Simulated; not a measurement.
Relaxation of TaI4 (multiplicity 2). Method: PBE/def2-TZVP with def2 ECPs, unrestricted as run.

Input:
```yaml
crystal:
  periodic: [false, false, false]
  atoms:
    - { symbol: Ta, position_ang: [-0.0042, -0.0078, -0.0041] }
    - { symbol: I, position_ang: [2.1494, -0.6349, -1.5281] }
    - { symbol: I, position_ang: [0.773, 0.3971, 2.5588] }
    - { symbol: I, position_ang: [-1.1479, 2.2684, -0.9663] }
    - { symbol: I, position_ang: [-1.7704, -2.0228, -0.0603] }
basis:
  gaussian: { orbitals: def2-TZVP }
hamiltonian:
  xc: pbe
magnetization:
  spin_polarized: true
  initial_magnetization: 1
relax:
  f_tol: 0.004
  max_steps: 150
  escape_saddle: false
```

Output:

```
[...]
integrals: 0.25 GiB planned
1805 factors; their error is unknown
mean field: 1.61 GiB planned
mean field evaluation 1: about -33960.0567 eV, gradient 1.5e1 eV
mean field evaluation 2: about -33947.5664 eV, gradient 5.0e1 eV
mean field evaluation 4: about -33961.1688 eV, gradient 3.6e0 eV
mean field evaluation 8: about -33961.2361 eV, gradient 1.7e0 eV
mean field evaluation 16: about -33961.2625 eV, gradient 1.5e-1 eV
mean field evaluation 32: about -33961.2363 eV, gradient 3.9e-5 eV
mean field evaluation 64: about -33961.2390 eV, gradient 2.1e-1 eV
mean field evaluation 96: about -33960.7044 eV, gradient 9.4e-1 eV
mean field evaluation 128: about -33960.5503 eV, gradient 2.1e-1 eV
mean field -33961.23941481 eV, -1248.0525287393 hartree, gradient 1.7e-6 eV, S^2 0.758579; 20 other end points of the search recorded, 0 dependent functions left out
the calculation of the forces begins
reference -33961.23945347 eV, -1248.0525301601 hartree; 57, 56 occupied and 183, 184 virtual orbitals, 1805 factors
relax step   1: F+E_penalty+E_count = -33961.23941481 eV  Δ(F+E_penalty+E_count) = +0.000e0 eV  max|allowed force component| = 7.391e-1 eV/Å  Δτ_max = 0.0000 Å  (528 SCF iters, accepted)
these checks for a lower state are left out or cut short: starts, cluster_reference, orbital_swaps, neighbouring_geometries, increment
integrals: 0.26 GiB planned
1805 factors; their error is unknown
mean field: 1.66 GiB planned
mean field evaluation 160: about -33961.2911 eV, gradient 9.1e-1 eV
mean field -33961.30296411 eV, -1248.0548641332 hartree, gradient 8.0e-6 eV, S^2 0.756034; 1 other end points of the search recorded, 0 dependent functions left out
the calculation of the forces begins
reference -33961.30300213 eV, -1248.0548655302 hartree; 57, 56 occupied and 183, 184 virtual orbitals, 1805 factors
relax step   2: F+E_penalty+E_count = -33961.30296411 eV  Δ(F+E_penalty+E_count) = -6.355e-2 eV  max|allowed force component| = 5.429e-1 eV/Å  Δτ_max = 0.1446 Å  (103 SCF iters, accepted)
these checks for a lower state are left out or cut short: starts, cluster_reference, orbital_swaps, neighbouring_geometries, increment
integrals: 0.26 GiB planned
1805 factors; their error is unknown
mean field: 1.65 GiB planned
mean field -33961.35087867 eV, -1248.0566249605 hartree, gradient 8.0e-6 eV, S^2 0.757004; 0 other end points of the search recorded, 0 dependent functions left out
the calculation of the forces begins
reference -33961.35091694 eV, -1248.0566263672 hartree; 57, 56 occupied and 183, 184 virtual orbitals, 1805 factors
relax step   3: F+E_penalty+E_count = -33961.35087867 eV  Δ(F+E_penalty+E_count) = -4.791e-2 eV  max|allowed force component| = 8.286e-2 eV/Å  Δτ_max = 0.0595 Å  (65 SCF iters, accepted)
these checks for a lower state are left out or cut short: starts, cluster_reference, orbital_swaps, neighbouring_geometries, increment
integrals: 0.26 GiB planned
1805 factors; their error is unknown
mean field: 1.65 GiB planned
mean field evaluation 192: about -33961.3518 eV, gradient 2.6e-5 eV
mean field -33961.35182175 eV, -1248.0566596181 hartree, gradient 2.7e-6 eV, S^2 0.756889; 0 other end points of the search recorded, 0 dependent functions left out
the calculation of the forces begins
reference -33961.35185999 eV, -1248.0566610237 hartree; 57, 56 occupied and 183, 184 virtual orbitals, 1805 factors
relax step   4: F+E_penalty+E_count = -33961.35182175 eV  Δ(F+E_penalty+E_count) = -9.431e-4 eV  max|allowed force component| = 8.888e-3 eV/Å  Δτ_max = 0.0084 Å  (66 SCF iters, accepted)
these checks for a lower state are left out or cut short: starts, cluster_reference, orbital_swaps, neighbouring_geometries, increment
integrals: 0.26 GiB planned
1805 factors; their error is unknown
mean field: 1.65 GiB planned
mean field -33961.35183097 eV, -1248.0566599572 hartree, gradient 5.8e-6 eV, S^2 0.756878; 0 other end points of the search recorded, 0 dependent functions left out
the calculation of the forces begins
reference -33961.35186922 eV, -1248.0566613627 hartree; 57, 56 occupied and 183, 184 virtual orbitals, 1805 factors
relax step   5: F+E_penalty+E_count = -33961.35183097 eV  Δ(F+E_penalty+E_count) = -9.227e-6 eV  max|allowed force component| = 2.775e-4 eV/Å  Δτ_max = 0.0011 Å  (60 SCF iters, accepted)
integrals: 0.26 GiB planned
1805 factors; their error is unknown
mean field: 1.65 GiB planned
mean field evaluation 224: about -33961.3741 eV, gradient 7.0e-1 eV
mean field evaluation 256: about -33961.2868 eV, gradient 2.6e0 eV
mean field evaluation 288: about -33960.5859 eV, gradient 1.5e-1 eV
mean field -33961.35183097 eV, -1248.0566599572 hartree, gradient 5.8e-6 eV, S^2 0.756878; 9 other end points of the search recorded, 0 dependent functions left out
the calculation of the forces begins
reference -33961.35186922 eV, -1248.0566613627 hartree; 57, 56 occupied and 183, 184 virtual orbitals, 1805 factors
Total energy: -33961.35186922 eV, -1248.0566613627 hartree
Atom 0 at    -0.000005     0.000013    -0.000005 Å, force     0.000277     0.000101    -0.000158 eV/Å
Atom 1 at     2.082912    -0.576485    -1.515984 Å, force    -0.000165     0.000267    -0.000048 eV/Å
Atom 2 at     0.731880     0.361333     2.510519 Å, force    -0.000080    -0.000148     0.000195 eV/Å
Atom 3 at    -1.079166     2.204013    -0.973028 Å, force     0.000176     0.000057    -0.000215 eV/Å
Atom 4 at    -1.735720    -1.988874    -0.021503 Å, force    -0.000208    -0.000277     0.000226 eV/Å
Dipole moment:    -0.000028    -0.000013     0.000023 e Å
```

Vibrations at the relaxed geometry, end of the output:

```
integrals: 0.26 GiB planned
1805 factors; their error is unknown
mean field: 1.65 GiB planned
mean field -33961.35183656 eV, -1248.0566601625 hartree, gradient 1.7e-6 eV, S^2 0.756877; 0 other end points of the search recorded, 0 dependent functions left out
the calculation of the forces begins
reference -33961.35187503 eV, -1248.0566615762 hartree; 57, 56 occupied and 183, 184 virtual orbitals, 1805 factors
Total energy: -33961.35187724 eV, -1248.0566616574 hartree
Atom 0 at    -0.000005     0.000013    -0.000005 Å, force     0.000275     0.000104    -0.000158 eV/Å
Atom 1 at     2.082911    -0.576485    -1.515984 Å, force    -0.000149     0.000246    -0.000039 eV/Å
Atom 2 at     0.731880     0.361333     2.510519 Å, force    -0.000060    -0.000131     0.000198 eV/Å
Atom 3 at    -1.079166     2.204013    -0.973028 Å, force     0.000153     0.000062    -0.000203 eV/Å
Atom 4 at    -1.735720    -1.988874    -0.021503 Å, force    -0.000219    -0.000281     0.000202 eV/Å
Dipole moment:    -0.000027    -0.000013     0.000024 e Å
Vibrations: 1.75 44.69 45.12 48.30 57.39 165.26 211.53 212.10 222.46 cm⁻¹, zero-point energy 0.062525 eV
```

Outcome: the intended bonds are there, in a shape that is tetrahedral; very flat minimum (lowest mode 2 cm⁻¹; its symmetry is not resolved). Spin–orbit coupling is left out, which matters for heavy atoms. No other multiplicity that converged ends lower. <S²> = 0.76. Bonds are judged by distance (1.2 times the sum of covalent radii, 1.32 for bridging hydrogen, 1.5 where pieces are held stiffly; atoms across a flat four-ring of two O, N, S or halogen bridges, and doubly bridged s-block atoms, are not joined).
